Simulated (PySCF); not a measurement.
## ³¹P chemical shifts

Theoretical values (PySCF 2.14): coordinates at the GFN2-xTB level, PBE0/pcSseg-1 with gauge-including orbitals. One averaged value for each set of equivalent atoms, no solvent, non-relativistic, one conformer.

Shieldings were converted by a linear fit to measured shifts: ³¹P (scatter 18.1 ppm rms vs H3PO4, solution or neat liquid). A few per cent of atoms miss by over 2 rms, more outside the fitted compound classes.

Task: Give the ³¹P shifts of `Fc1oc2ccccc2p1`, `O=C=Pc1cccc(F)c1`.

Result: 
```csv
compound,environment,δ (ppm)
Fc1oc2ccccc2p1,"phosphorus bonded to 2 C, in a 5-membered ring",11.0
O=C=Pc1cccc(F)c1,phosphorus bonded to 2 C,-161.4
```

Task: Match the shifts 213.0, 195.3, 46.9, 0.2, -44.8, -63.0 ppm to `C#CC[P@@]1(=C)C=C1CC`, `C=Cp1c(C)ccc1C`, `C=Cc1c[pH]c(C)c1C`, `C#CCP=C=C(C)CC`, `c1cpccp1`, `CCc1ccc(C)cp1`.

Result: 213.0: c1cpccp1 (phosphorus bonded to 2 C, in a 6-membered ring); 195.3: CCc1ccc(C)cp1 (phosphorus bonded to 2 C, in a 6-membered ring); 46.9: C#CCP=C=C(C)CC (phosphorus bonded to 2 C); 0.2: C=Cp1c(C)ccc1C (ring phosphorus); -44.8: C=Cc1c[pH]c(C)c1C (ring phosphorus); -63.0: C#CC[P@@]1(=C)C=C1CC (phosphorus bonded to 4 C, in a 3-membered ring).

Timing: 8 timed runs behind this (PBE0/pcSseg-1 NMR shielding; inputs of 10 to 20 atoms) needed 25 s to 1.8 min of wall time each (median 62 s), on one thread of various Arm Neoverse and Intel Xeon processors (where recorded). Some hosts were shared, so the times are rough.
